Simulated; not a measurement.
All-electron atom: Cn in [Rn] 5f14 6d9 7s2 6f1 (a chosen configuration; the ground configuration is not known).

Calculated with a radial shooting solver on a logarithmic mesh with Libxc functionals: Dirac Kohn-Sham, PBEsol, spin-unpolarised, spherical densities, finite nucleus; open shells are shared between the two j in proportion to 2j + 1; Fermi nuclear charge, rms radius 6.07 fm (estimated from 0.836 A^(1/3) + 0.57 fm).

Energy parts (hartree):
total: -47344.8462
kinetic: 67547.9697
electron-nucleus: -131066.9391
Hartree: 16866.2238
exchange-correlation: -692.1005

Orbitals (lengths in bohr, moments of r in powers of bohr; r(max) is where P^2 peaks; r(90%) holds 90 % of the orbital's charge):
[
 {"orbital": "1s1/2", "occ.": "2", "eigenvalue (hartree)": "-7029.639", "r(max)": "0.005283", "r(90%)": "0.0188", "<r>": "0.009829", "small-component weight": "2.06e-01"},
 {"orbital": "2s1/2", "occ.": "2", "eigenvalue (hartree)": "-1428.113", "r(max)": "0.03465", "r(90%)": "0.0652", "<r>": "0.04029", "small-component weight": "5.08e-02"},
 {"orbital": "2p1/2", "occ.": "2", "eigenvalue (hartree)": "-1392.937", "r(max)": "0.02256", "r(90%)": "0.0549", "<r>": "0.03122", "small-component weight": "5.15e-02"},
 {"orbital": "2p3/2", "occ.": "4", "eigenvalue (hartree)": "-994.7649", "r(max)": "0.03458", "r(90%)": "0.0728", "<r>": "0.04461", "small-component weight": "3.88e-02"},
 {"orbital": "3s1/2", "occ.": "2", "eigenvalue (hartree)": "-382.4931", "r(max)": "0.09981", "r(90%)": "0.159", "<r>": "0.1068", "small-component weight": "1.78e-02"},
 {"orbital": "3p1/2", "occ.": "2", "eigenvalue (hartree)": "-364.8768", "r(max)": "0.09066", "r(90%)": "0.151", "<r>": "0.09864", "small-component weight": "1.80e-02"},
 {"orbital": "3p3/2", "occ.": "4", "eigenvalue (hartree)": "-268.6749", "r(max)": "0.1139", "r(90%)": "0.184", "<r>": "0.1225", "small-component weight": "1.42e-02"},
 {"orbital": "3d3/2", "occ.": "4", "eigenvalue (hartree)": "-240.6112", "r(max)": "0.08610", "r(90%)": "0.163", "<r>": "0.1044", "small-component weight": "1.41e-02"},
 {"orbital": "3d5/2", "occ.": "6", "eigenvalue (hartree)": "-224.1626", "r(max)": "0.09179", "r(90%)": "0.171", "<r>": "0.1109", "small-component weight": "1.33e-02"},
 {"orbital": "4s1/2", "occ.": "2", "eigenvalue (hartree)": "-109.1875", "r(max)": "0.2212", "r(90%)": "0.329", "<r>": "0.2293", "small-component weight": "6.95e-03"},
 {"orbital": "4p1/2", "occ.": "2", "eigenvalue (hartree)": "-100.4944", "r(max)": "0.2152", "r(90%)": "0.327", "<r>": "0.2246", "small-component weight": "6.89e-03"},
 {"orbital": "4p3/2", "occ.": "4", "eigenvalue (hartree)": "-73.10871", "r(max)": "0.2578", "r(90%)": "0.387", "<r>": "0.2682", "small-component weight": "5.43e-03"},
 {"orbital": "4d3/2", "occ.": "4", "eigenvalue (hartree)": "-59.47611", "r(max)": "0.2438", "r(90%)": "0.383", "<r>": "0.2595", "small-component weight": "5.20e-03"},
 {"orbital": "4d5/2", "occ.": "6", "eigenvalue (hartree)": "-55.05117", "r(max)": "0.2548", "r(90%)": "0.399", "<r>": "0.2711", "small-component weight": "4.90e-03"},
 {"orbital": "4f5/2", "occ.": "6", "eigenvalue (hartree)": "-37.15463", "r(max)": "0.2082", "r(90%)": "0.381", "<r>": "0.2504", "small-component weight": "4.55e-03"},
 {"orbital": "4f7/2", "occ.": "8", "eigenvalue (hartree)": "-35.85361", "r(max)": "0.2128", "r(90%)": "0.388", "<r>": "0.2558", "small-component weight": "4.43e-03"},
 {"orbital": "5s1/2", "occ.": "2", "eigenvalue (hartree)": "-28.37580", "r(max)": "0.4406", "r(90%)": "0.639", "<r>": "0.4538", "small-component weight": "2.63e-03"},
 {"orbital": "5p1/2", "occ.": "2", "eigenvalue (hartree)": "-24.47750", "r(max)": "0.4443", "r(90%)": "0.654", "<r>": "0.4609", "small-component weight": "2.53e-03"},
 {"orbital": "5p3/2", "occ.": "4", "eigenvalue (hartree)": "-16.63785", "r(max)": "0.5245", "r(90%)": "0.774", "<r>": "0.5467", "small-component weight": "1.94e-03"},
 {"orbital": "5d3/2", "occ.": "4", "eigenvalue (hartree)": "-10.93442", "r(max)": "0.5421", "r(90%)": "0.833", "<r>": "0.5783", "small-component weight": "1.69e-03"},
 {"orbital": "5d5/2", "occ.": "6", "eigenvalue (hartree)": "-9.82487", "r(max)": "0.5648", "r(90%)": "0.870", "<r>": "0.6041", "small-component weight": "1.58e-03"},
 {"orbital": "5f5/2", "occ.": "6", "eigenvalue (hartree)": "-3.11312", "r(max)": "0.6083", "r(90%)": "1.06", "<r>": "0.7029", "small-component weight": "1.14e-03"},
 {"orbital": "5f7/2", "occ.": "8", "eigenvalue (hartree)": "-2.88077", "r(max)": "0.6208", "r(90%)": "1.09", "<r>": "0.7199", "small-component weight": "1.10e-03"},
 {"orbital": "6s1/2", "occ.": "2", "eigenvalue (hartree)": "-5.29661", "r(max)": "0.8748", "r(90%)": "1.31", "<r>": "0.9301", "small-component weight": "7.78e-04"},
 {"orbital": "6p1/2", "occ.": "2", "eigenvalue (hartree)": "-3.89473", "r(max)": "0.9180", "r(90%)": "1.41", "<r>": "0.9925", "small-component weight": "6.83e-04"},
 {"orbital": "6p3/2", "occ.": "4", "eigenvalue (hartree)": "-2.27431", "r(max)": "1.113", "r(90%)": "1.75", "<r>": "1.227", "small-component weight": "4.54e-04"},
 {"orbital": "6d3/2", "occ.": "3.6", "eigenvalue (hartree)": "-0.69744", "r(max)": "1.337", "r(90%)": "2.41", "<r>": "1.610", "small-component weight": "2.60e-04"},
 {"orbital": "6d5/2", "occ.": "5.4", "eigenvalue (hartree)": "-0.57181", "r(max)": "1.420", "r(90%)": "2.61", "<r>": "1.734", "small-component weight": "2.23e-04"},
 {"orbital": "6f5/2", "occ.": "0.428571", "eigenvalue (hartree)": "-0.01574", "r(max)": "16.80", "r(90%)": "24.1", "<r>": "17.49", "small-component weight": "8.59e-07"},
 {"orbital": "6f7/2", "occ.": "0.571429", "eigenvalue (hartree)": "-0.01574", "r(max)": "16.80", "r(90%)": "24.1", "<r>": "17.49", "small-component weight": "8.59e-07"},
 {"orbital": "7s1/2", "occ.": "2", "eigenvalue (hartree)": "-0.61777", "r(max)": "2.023", "r(90%)": "3.34", "<r>": "2.312", "small-component weight": "1.23e-04"}
]

The highest occupied level is 6f7/2 at -0.428 eV. The density falls to 0.001 e/bohr^3 at r = 4.03 bohr. Summed over all electrons, <r^2> = 402.1 bohr^2, which gives a Langevin (diamagnetic) susceptibility term of -318 x 10^-6 cm^3/mol.

Cost: the run behind this needed 0.32 s (wall time) on one thread (processor not recorded).
